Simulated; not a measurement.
Gas-phase electronic energies from the program, PBE0-D4/def2-TZVP geometries. CCSD(T)/CBS is the MP2 limit (def2-TZVPP, def2-QZVPP) plus CCSD(T) − MP2 in def2-TZVPP, frozen cores. Functionals use def2-TZVPP. Each species was taken in one conformer, which may not be the lowest.

Consider the isomerisation: `[NH2][Al]1[CH2][O]1` → `[NH2][AlH][CH]=O`.

`[NH2][Al]1[CH2][O]1`:

Cartesian coordinates in Å:
```
N -0.217 1.901 0.389
Al 0.007 0.195 0.066
C 0.001 -1.596 -0.488
O 0.984 -1.120 0.532
H 0.332 2.437 1.041
H -0.912 2.482 -0.051
H 0.485 -1.950 -1.399
H -0.679 -2.351 -0.090
```

`[NH2][AlH][CH]=O`:

```xyz
8

N     0.678    0.601    1.246
Al    0.585   -0.521   -0.104
C    -1.101   -0.241   -1.190
O    -1.853    0.636   -0.822
H     1.412    0.666    1.931
H    -0.042    1.284    1.422
H     1.714   -1.596   -0.384
H    -1.393   -0.828   -2.099
```

```tsv
level	ΔE (kcal/mol)
r2SCAN	6.7
r2SCANh	6.9
HF/def2-TZVPP	-3.6
CCSD/CBS(def2)	4.7
```

(1) What does CCSD(T)/CBS give? (An estimate is asked.)

(2) What do rigid-rotor, harmonic-oscillator terms from PBE0-D4/def2-TZVP frequencies (298.15 K, 1 bar) make of the CCSD(T)/CBS value? (Best estimate.)

Largest T1 diagnostic among the species: 0.015.

Results:

(1) The program gave: +5.1 kcal/mol. The listed levels differ from it by 1.6, 1.8, -8.7, -0.4 kcal/mol.

(2) The program gave: ΔZPE = -3.1 kcal/mol, ΔH = +2.4 kcal/mol, ΔS = 17 J/(mol·K), ΔG = +1.2 kcal/mol.

From PBE to PBE0 (25 % exact exchange), in def2-TZVPP and without D4, ΔE moves by +0.8 kcal/mol. In def2-TZVPP, CCSD(T) changes the Hartree–Fock value by +7.5 kcal/mol (the triples alone add +0.4 kcal/mol) and MP2 changes it by +10.6 kcal/mol. At CCSD(T), def2-SVP lies −7.7 kcal/mol from the extrapolated value and def2-TZVPP −1.2 kcal/mol.

CCSD(T)/CBS has its own doubt, a few kJ/mol and more with outer-core shells, so smaller differences from it don't rank the levels.

Wall times of runs on species here (8 atoms): CCSD(T)/def2-SVP single point (2 runs), 2.1 to 2.2 s each; PBE0-D4/def2-TZVPP single point (2 runs), 2.7 to 2.9 s each; MP2/def2-QZVPP single point (2 runs), 16 s each; PBE0-D4/def2-TZVP relaxation (2 runs), 26 to 30 s each; CCSD(T)/def2-TZVPP single point (2 runs), 46 to 52 s each; PBE0-D4/def2-TZVP vibrational analysis (2 runs), 96 s each. They ran on 2 threads of Arm Neoverse V1. The hosts were shared with other jobs. The program was a development build.
